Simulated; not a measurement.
Values are calculated unless marked as measured or tabulated.
All-electron atom: C+ in [He] 2s2 2p1 (the NIST ground configuration).

Code: a radial shooting solver on a logarithmic mesh with Libxc functionals. Model: non-relativistic Kohn-Sham, LDA (Slater exchange, Perdew-Zunger correlation), spin-polarised, spherical densities, point nucleus; open shells are filled with parallel spins first.

Energy parts (eV):
| part | energy |
|---|---|
| total | -1007.771 |
| kinetic | 1002.148 |
| electron-nucleus | -2295.821 |
| Hartree | 406.256 |
| exchange-correlation | -120.354 |

Orbitals (lengths in bohr, moments of r in powers of bohr; r(90%) holds 90 % of the orbital's charge):
orbital  occ.  eigenvalue (eV)  r(90%)
1s up       1        -285.8367   0.490
1s down     1        -285.2297   0.489
2s up       1         -26.2501    2.30
2s down     1         -24.6569    2.35
2p up       1         -17.7859    2.47
2p down     0         -16.1893    2.57

The highest occupied level is 2p up at -17.786 eV. The electron density at the nucleus is 126.9 e/bohr^3. The density falls to 0.001 e/bohr^3 at r = 3.18 bohr. For comparison, the ionisation energy in NIST's Atomic Spectra Database is 24.383 eV (measured). In exact Kohn-Sham theory the highest level is minus the ionisation energy, but local and semilocal functionals leave it too shallow, through self-interaction and a potential that decays too fast; potentials with the right tail come closer.

Time and hardware: the run behind this took 0.05 s on one thread of Arm Neoverse V2. The host was shared with other jobs, which can slow a run.
